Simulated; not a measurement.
C$_{4}$H$_{5}$Si (SMILES [C]1=CC=C[SiH2]1), doublet, at a GFN2-xTB geometry. Base run: B3LYP/pcseg-1.

The program was given this input:
Input:
```yaml
crystal:
  periodic: [false, false, false]
  atoms:
    - {symbol: C, position_ang: [0.44591387, -1.25163106, -0.25016052]}
    - {symbol: C, position_ang: [-0.85427276, -1.18702227, -0.47642741]}
    - {symbol: C, position_ang: [-1.45041082, 0.13547882, -0.23550690]}
    - {symbol: C, position_ang: [-0.61209766, 1.09308108, 0.17677132]}
    - {symbol: Si, position_ang: [1.14625334, 0.39568132, 0.32014655]}
    - {symbol: H, position_ang: [-1.48154538, -1.99980383, -0.81057598]}
    - {symbol: H, position_ang: [-2.51176486, 0.27248353, -0.39774692]}
    - {symbol: H, position_ang: [-0.94808515, 2.09659071, 0.38137223]}
    - {symbol: H, position_ang: [2.07767975, 0.98642045, -0.63647063]}
    - {symbol: H, position_ang: [1.64137302, 0.36533126, 1.69331065]}
basis:
  gaussian:
    orbitals: pcseg-1.json
hamiltonian:
  xc: b3lyp
magnetization: {spin_polarized: true, initial_magnetization: 1}
```
The basis file holds pcseg-1 in the JSON format of the Basis Set Exchange.

Each row names what was changed in the base input (with any setting that the change needs).

| change | ΔE vs base (kcal/mol) | <S^2> |
|---|---|---|
| base | 0.000 | 0.767 |
| charge = 0; multiplicity = 4 | 61.37 | 3.759 |
| reference = restricted open-shell | 0.95 | 0.750 |
| charge = 2; multiplicity = 2 | 566.5 | 0.768 |
| charge = -1; multiplicity = 1 | -14.43 | 0.000 |
| charge = 1; multiplicity = 1 | 211.7 | 0.000 |
| charge = 0; multiplicity = 6 | 221.0 | 8.763 |
| charge = 2; multiplicity = 2; reference = restricted open-shell | 567.8 | 0.750 |
| charge = 1; multiplicity = 3 | 202.3 | 2.016 |

All states are at the same geometry, so the differences are vertical. Another spin state of an ion may lie lower. Anions depend strongly on diffuse functions, and one that lies above the neutral species isn't bound at this level. A row whose <S^2> is well above S(S+1) is a mixture of spin states.
